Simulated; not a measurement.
The cluster GeC₄⁺. Charge 1, multiplicity 2. Geometry B3LYP-D4/def2-SVP.

```xyz
5

Ge   -1.830    2.167   -1.037
C     0.870   -1.029    0.492
C     0.051   -0.061    0.030
C     1.615   -1.910    0.911
C    -0.705    0.833   -0.397
```

At HF/STO-3G, r2SCANh-D4/def2-TZVP, PBE0-D4/def2-TZVP, r2SCAN0-D4/def2-TZVP the charge 1 doublet is spin-contaminated (final ⟨S²⟩ up to 2.12, 0.75 for a pure state). The structure comes from a short search, and lower isomers may exist.

Estimate the α-spin orbital energies around the gap (eV) with HF/STO-3G, PBE-D4/def2-TZVP, r2SCANh-D4/def2-TZVP, PBE0-D4/def2-TZVP, r2SCAN0-D4/def2-TZVP.


```json
{"orbital": "HOMO−9", "HF/STO-3G": "-26.12", "PBE-D4/def2-TZVP": "-25.76", "r2SCANh-D4/def2-TZVP": "-27.78", "PBE0-D4/def2-TZVP": "-28.36", "r2SCAN0-D4/def2-TZVP": "-29.09"}
{"orbital": "HOMO−8", "HF/STO-3G": "-26.12", "PBE-D4/def2-TZVP": "-24.26", "r2SCANh-D4/def2-TZVP": "-26.21", "PBE0-D4/def2-TZVP": "-26.75", "r2SCAN0-D4/def2-TZVP": "-27.49"}
{"orbital": "HOMO−7", "HF/STO-3G": "-25.56", "PBE-D4/def2-TZVP": "-21.41", "r2SCANh-D4/def2-TZVP": "-22.86", "PBE0-D4/def2-TZVP": "-23.45", "r2SCAN0-D4/def2-TZVP": "-23.89"}
{"orbital": "HOMO−6", "HF/STO-3G": "-22.64", "PBE-D4/def2-TZVP": "-19.21", "r2SCANh-D4/def2-TZVP": "-20.26", "PBE0-D4/def2-TZVP": "-20.93", "r2SCAN0-D4/def2-TZVP": "-21.18"}
{"orbital": "HOMO−5", "HF/STO-3G": "-19.38", "PBE-D4/def2-TZVP": "-15.15", "r2SCANh-D4/def2-TZVP": "-16.62", "PBE0-D4/def2-TZVP": "-16.99", "r2SCAN0-D4/def2-TZVP": "-17.57"}
{"orbital": "HOMO−4", "HF/STO-3G": "-17.38", "PBE-D4/def2-TZVP": "-14.52", "r2SCANh-D4/def2-TZVP": "-15.32", "PBE0-D4/def2-TZVP": "-15.80", "r2SCAN0-D4/def2-TZVP": "-16.04"}
{"orbital": "HOMO−3", "HF/STO-3G": "-17.38", "PBE-D4/def2-TZVP": "-14.52", "r2SCANh-D4/def2-TZVP": "-15.32", "PBE0-D4/def2-TZVP": "-15.80", "r2SCAN0-D4/def2-TZVP": "-16.04"}
{"orbital": "HOMO−2", "HF/STO-3G": "-15.41", "PBE-D4/def2-TZVP": "-13.49", "r2SCANh-D4/def2-TZVP": "-14.24", "PBE0-D4/def2-TZVP": "-14.74", "r2SCAN0-D4/def2-TZVP": "-14.92"}
{"orbital": "HOMO−1", "HF/STO-3G": "-14.60", "PBE-D4/def2-TZVP": "-12.47", "r2SCANh-D4/def2-TZVP": "-13.11", "PBE0-D4/def2-TZVP": "-13.45", "r2SCAN0-D4/def2-TZVP": "-13.70"}
{"orbital": "HOMO", "HF/STO-3G": "-14.60", "PBE-D4/def2-TZVP": "-12.47", "r2SCANh-D4/def2-TZVP": "-13.11", "PBE0-D4/def2-TZVP": "-13.45", "r2SCAN0-D4/def2-TZVP": "-13.70"}
{"orbital": "LUMO", "HF/STO-3G": "-3.59", "PBE-D4/def2-TZVP": "-9.73", "r2SCANh-D4/def2-TZVP": "-9.40", "PBE0-D4/def2-TZVP": "-9.03", "r2SCAN0-D4/def2-TZVP": "-8.98"}
{"orbital": "LUMO+1", "HF/STO-3G": "-3.59", "PBE-D4/def2-TZVP": "-9.73", "r2SCANh-D4/def2-TZVP": "-9.40", "PBE0-D4/def2-TZVP": "-9.03", "r2SCAN0-D4/def2-TZVP": "-8.98"}
{"orbital": "LUMO+2", "HF/STO-3G": "3.33", "PBE-D4/def2-TZVP": "-6.93", "r2SCANh-D4/def2-TZVP": "-6.29", "PBE0-D4/def2-TZVP": "-5.86", "r2SCAN0-D4/def2-TZVP": "-5.68"}
{"orbital": "LUMO+3", "HF/STO-3G": "3.33", "PBE-D4/def2-TZVP": "-6.93", "r2SCANh-D4/def2-TZVP": "-6.29", "PBE0-D4/def2-TZVP": "-5.86", "r2SCAN0-D4/def2-TZVP": "-5.68"}
{"orbital": "LUMO+4", "HF/STO-3G": "6.54", "PBE-D4/def2-TZVP": "-4.17", "r2SCANh-D4/def2-TZVP": "-3.27", "PBE0-D4/def2-TZVP": "-3.33", "r2SCAN0-D4/def2-TZVP": "-2.88"}
{"orbital": "LUMO+5", "HF/STO-3G": "9.55", "PBE-D4/def2-TZVP": "-2.83", "r2SCANh-D4/def2-TZVP": "-1.80", "PBE0-D4/def2-TZVP": "-1.77", "r2SCAN0-D4/def2-TZVP": "-1.22"}
{"orbital": "β HOMO", "HF/STO-3G": "-14.17", "PBE-D4/def2-TZVP": "-12.14", "r2SCANh-D4/def2-TZVP": "-12.64", "PBE0-D4/def2-TZVP": "-13.02", "r2SCAN0-D4/def2-TZVP": "-13.18"}
{"orbital": "β LUMO", "HF/STO-3G": "-3.18", "PBE-D4/def2-TZVP": "-11.37", "r2SCANh-D4/def2-TZVP": "-9.74", "PBE0-D4/def2-TZVP": "-9.72", "r2SCAN0-D4/def2-TZVP": "-8.95"}
```

Timing: 5 timed runs behind this (inputs of 5 atoms) needed 0.2 to 3.4 s of wall time each (median 1.8 s), on 4 threads of Intel Xeon 6975P-C. Of these: PBE-D4/def2-TZVP single point, 1.5 s; PBE0-D4/def2-TZVP single point, 1.8 s; r2SCAN0-D4/def2-TZVP single point, 3.4 s; r2SCANh-D4/def2-TZVP single point, 3.4 s. Launch command: `dft run in.yaml --threads 4 --pin off --events-out ev --progress --plain --max-ram 4787MiB`. This isn't a like-for-like benchmark. The hosts were shared, so the times are rough. The program was a development build.
